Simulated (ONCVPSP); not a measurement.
# Logarithmic derivatives: Lu (Z = 71), ONCV

Lu, optimised norm-conserving Vanderbilt (ONCV), made with ONCVPSP 4.0.1 (PBEsol, fully relativistic). Core [Kr] 4d10, reference 4f14 5s2 5p6 5d1 6s2. Waves: 5s+6s: rc 2.20 bohr, ncon 3, nbas 7, qcut 5.3 1/bohr, 2 projectors; 5p: rc 1.55 bohr, ncon 3, nbas 6, qcut 3.8 1/bohr, 2 projectors, debl 1.9 Ha; 5d: rc 3.05 bohr, ncon 3, nbas 8, qcut 4.4 1/bohr, 2 projectors, debl 1.2 Ha; 4f: rc 0.70 bohr, ncon 4, nbas 9, qcut 17.9 1/bohr, local. Local part: the f channel. Core correction: Teter function, fcfact 1.75, rcfact 1.5.

Open shells are filled in proportion to 2j + 1.

The phase is arctan(r·R′/R) of the radial function R(r), unwrapped; energies in Ha, scanned from -4 to 5 Ha. A pole is an energy at which the radial function vanishes at the test radius. The pseudo phase is shifted by a multiple of π to meet the all-electron one at the reference energy, and phase errors are pseudo minus all-electron; the curves can meet again beyond the range given. Levels narrower than the energy grid can be missing from the lists of poles.

```tsv
channel	radius (bohr)	reference energy (Ha)	poles, all-electron	poles, pseudo	unbroken range about the reference energy with phases within 0.05 rad	phase error 1 Ha above the reference energy (rad)
s	2.23	-0.17	-2.13, 2.91	-2.71, -2.13, 2.91	above -2.7	+0.001
p3/2	1.57	-1.09	0.85	0.85	below 4.6	+0.000
p1/2	1.57	-1.35	0.20	0.20	below 4.1	-0.000
d5/2	3.09	-0.06	0.21, 2.43	0.21, 2.50	below 3.2	+0.002
d3/2	3.09	-0.07	0.17, 2.38	0.17, 2.44	below 3.2	+0.003
f7/2	0.71	-0.33	none	none	above -3.5	-0.003
f5/2	0.71	-0.38	4.91	none	above -2.5	+0.011
```

Note: ghosts flagged at negative energy: s at -1224.4 eV, s at -71.8 eV, p3/2 at -513.0 eV, d5/2 at -309.2 eV, p1/2 at -451.3 eV and 1 more; no localised positive-energy state flagged. A true bound ghost makes a file unfit for plane-wave use. The potential misses its own reference levels by up to 0.9 eV.

Phases in the d3/2 channel:

| E (Ha) | all-electron | pseudo |
| --- | --- | --- |
| -3.98 | 1.441 | 1.441 |
| -3.50 | 1.431 | 1.431 |
| -3.02 | 1.418 | 1.418 |
| -2.54 | 1.402 | 1.402 |
| -2.06 | 1.379 | 1.379 |
| -1.58 | 1.344 | 1.344 |
| -1.10 | 1.281 | 1.281 |
| -0.62 | 1.111 | 1.112 |
| -0.14 | -0.710 | -0.710 |
| 0.34 | -1.720 | -1.719 |
| 0.82 | -2.529 | -2.525 |
| 1.30 | -4.340 | -4.339 |
| 1.78 | -4.595 | -4.592 |
| 2.26 | -4.694 | -4.686 |
| 2.74 | -4.769 | -4.751 |
| 3.22 | -4.877 | -4.818 |
| 3.70 | -5.306 | -4.932 |
| 4.18 | -7.429 | -5.341 |
| 4.66 | -7.704 | -7.215 |

Cost: the ONCVPSP run behind this took 9.1 s of wall time on one thread (processor not recorded).
